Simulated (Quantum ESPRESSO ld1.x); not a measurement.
Bi52+, configuration [Ar] 3d10 4s2 4p1. Method: scalar-relativistic Kohn-Sham, LDA (Slater exchange, VWN5 correlation), spin-polarised, spherical densities, point nucleus; open shells are filled with parallel spins first; computed with ld1.x of Quantum ESPRESSO 7.5.

Normalised radial functions P(r) = r R(r), r in bohr:

r	3d up	3d down	4p down
0.0007687	0.0000	0.0000	0.0056
0.0009694	0.0001	0.0001	0.0083
0.001232	0.0001	0.0001	0.0122
0.001567	0.0002	0.0002	0.0181
0.001992	0.0004	0.0004	0.0267
0.002512	0.0008	0.0008	0.0389
0.003193	0.0015	0.0015	0.0572
0.004059	0.0028	0.0028	0.0838
0.005119	0.0051	0.0051	0.1204
0.006507	0.0097	0.0097	0.1734
0.008272	0.0182	0.0182	0.2464
0.01052	0.0339	0.0339	0.3435
0.01326	0.0610	0.0611	0.4619
0.01686	0.1104	0.1104	0.6057
0.02143	0.1954	0.1954	0.7558
0.02703	0.3301	0.3301	0.8755
0.03436	0.5478	0.5479	0.9188
0.04368	0.8679	0.8681	0.8073
0.05553	1.2975	1.2978	0.4740
0.07003	1.7870	1.7873	-0.0665
0.08902	2.2788	2.2792	-0.7337
0.1132	2.6024	2.6027	-1.2276
0.1427	2.6005	2.6008	-1.1935
0.1814	2.2046	2.2048	-0.4311
0.2307	1.5190	1.5187	0.8184
0.2932	0.8067	0.8058	1.8384
0.3698	0.3200	0.3191	1.9897
0.4701	0.0815	0.0811	1.3412
0.5976	0.0122	0.0121	0.5548
0.7536	0.0010	0.0010	0.1386
0.9581	0.0000	0.0000	0.0169

3d up: eigenvalue -5313.7 eV, 0 radial nodes, <r> = 0.153 bohr, 90 % of the charge inside 0.236 bohr. 3d down: eigenvalue -5312.3 eV, 0 radial nodes, <r> = 0.153 bohr, 90 % of the charge inside 0.235 bohr. 4p down (empty): eigenvalue -2989.4 eV, 2 radial nodes at r = 0.0683, 0.198 bohr, <r> = 0.344 bohr, 90 % of the charge inside 0.489 bohr.

Cost: the run behind this needed 0.77 s on one thread (processor not recorded).
